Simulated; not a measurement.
**Nudged elastic band run: H3OSb**

input.yaml

```yaml
crystal:
  periodic: [false, false, false]
  atoms:
    - { symbol: O, position_ang: [0.37761, -0.796007, 0.871612] }
    - { symbol: Sb, position_ang: [0.02279, 0.159289, -0.858041] }
    - { symbol: H, position_ang: [0.893234, -1.594491, 0.666347] }
    - { symbol: H, position_ang: [-1.650585, 0.436651, -0.506241] }
    - { symbol: H, position_ang: [0.406951, 1.720959, -0.215076] }
basis:
  gaussian: { orbitals: def2-TZVP }
hamiltonian:
  xc: pbe
neb:
  order_check: false
  images: 7
  f_tol: 0.2
  max_iterations: 60
  initial_path: idpp
  final_atoms:
    - { symbol: O, position_ang: [0.42325748, -0.89805627, 0.98563068] }
    - { symbol: Sb, position_ang: [-0.52981057, 0.76150794, 0.40195776] }
    - { symbol: H, position_ang: [0.80944149, -1.35655999, 0.21966096] }
    - { symbol: H, position_ang: [-1.35251828, 0.0693476, -0.96740804] }
    - { symbol: H, position_ang: [0.69962988, 1.35016172, -0.68124036] }
```

Command:

```bash
$ dft run input.yaml --threads 2 --pin off --max-ram 3072MiB --backend cpu --events-out ev --progress --plain --runs-dir out
```

Output, in part (warnings, iteration lines, the closing report on the highest movable image, with atoms numbered from 0):

```
NEB end point (image 0): max|allowed force component| = 5.164e-3 eV/Å (the criterion of neb.relax_end_points is 4.000e-2)
NEB end point (image 8): max|allowed force component| = 5.516e-3 eV/Å (the criterion of neb.relax_end_points is 4.000e-2)
NEB iter   1: max|band force component| = 1.679e0 eV/Å  barrier→ = 2.6797 eV  barrier← = 2.7051 eV  Δτ_max = 0.1419 Å  (272 SCF iters)
NEB iter   2: max|band force component| = 5.735e-1 eV/Å  barrier→ = 2.5840 eV  barrier← = 2.6094 eV  Δτ_max = 0.0486 Å  (223 SCF iters)
NEB iter   3: max|band force component| = 7.838e-1 eV/Å  barrier→ = 2.5746 eV  barrier← = 2.6000 eV  CI = image 4  Δτ_max = 0.0233 Å  (214 SCF iters)
NEB iter   4: max|band force component| = 1.646e-1 eV/Å  barrier→ = 2.5891 eV  barrier← = 2.6145 eV  CI = image 4  Δτ_max = 0.0000 Å  (584 SCF iters)
Total energy: -8629.34808741 eV, -317.1226930303 hartree
Atom 0 at     0.646676    -1.161740     0.561668 Å, force    -0.049091     0.102879    -0.116392 eV/Å
Atom 1 at    -0.310229     0.494578     0.010832 Å, force     0.053748    -0.123506     0.164842 eV/Å
Atom 2 at     0.996509    -1.540107    -0.265225 Å, force    -0.000027    -0.008165     0.042586 eV/Å
Atom 3 at    -1.911720     0.274436    -0.351113 Å, force    -0.024415     0.000422    -0.048355 eV/Å
Atom 4 at     0.628763     1.859235     0.002439 Å, force     0.019785     0.028370    -0.042681 eV/Å
Dipole moment:    -0.022507     0.106140    -0.317050 e Å
```

It converged. The threshold of 0.2 eV/Å is loose, so the images may lie well off the minimum-energy path. Another band between the same ends (7 images) ends at a top of the same energy, where a vibrational analysis finds 1 clearly imaginary mode.

Final band (atoms are numbered from 1 in the order of the input):

```
image  path coordinate (Å)  energy (kcal/mol)  height of Sb2 over the plane of its neighbours (Å)
    0                 0.00                0.0                                                1.00
    1                 0.28                3.7                                                0.84
    2                 0.56               16.0                                                0.62
    3                 0.84               40.8                                                0.32
    4                 1.11               59.7                                                0.00
    5                 1.41               37.0                                               -0.33
    6                 1.70               11.7                                               -0.64
    7                 1.99                1.9                                               -0.85
    8                 2.28               -0.6                                               -0.97
```

Time of the run: 32 s on 2 threads of Arm Neoverse V2 (shared host), peak memory 0.14 GiB.
